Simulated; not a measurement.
C$_{3}$H$_{9}$Ga, SMILES `C[CH2][GaH][CH3]`. Charge 0, multiplicity 1.

```xyz
13

C     0.554    1.328   -1.043
C    -0.848    0.865   -0.668
Ga   -0.944   -0.692    0.551
C     0.679   -1.581    1.229
H     1.121    0.538   -1.543
H     0.538    2.190   -1.718
H     1.132    1.620   -0.162
H    -1.414    1.679   -0.199
H    -1.426    0.609   -1.565
H    -2.359   -1.239    0.993
H     1.598   -1.120    0.865
H     0.680   -2.635    0.937
H     0.690   -1.561    2.323
```

List the harmonic frequencies (cm⁻¹, unscaled) at PBE0-D4/def2-TZVP. (Best estimate.)

The calculation gave: 36, 54, 111, 204, 263, 394, 520, 565, 573, 592, 697, 773, 935, 969, 1052, 1220, 1222, 1253, 1408, 1439, 1445, 1449, 1490, 1499, 1921, 3030, 3034, 3045, 3063, 3095, 3108, 3119, 3145.

Is this a minimum?

Yes, all 33 modes are real.

Give the ideal-gas thermochemistry at 298.15 K and 1 bar (rigid rotor, harmonic oscillator; point group Cs, symmetry number 1).

Zero-point energy 279.4 kJ/mol; H(298) − E = 302.2 kJ/mol; entropy 366.8 J/(mol·K), of which translation 168.0, rotation 109.9, vibration 89.0; G(298) − E = 192.8 kJ/mol. Modes under 100 cm⁻¹ are hindered rotations or soft bends, so the harmonic entropy is rough.

Wall times of runs on this molecule (13 atoms): PBE0-D4/def2-TZVP relaxation, 42 s; PBE0-D4/def2-TZVP vibrational analysis, 2.6 min. They ran on 4 threads (processor not recorded). The program was a development build.
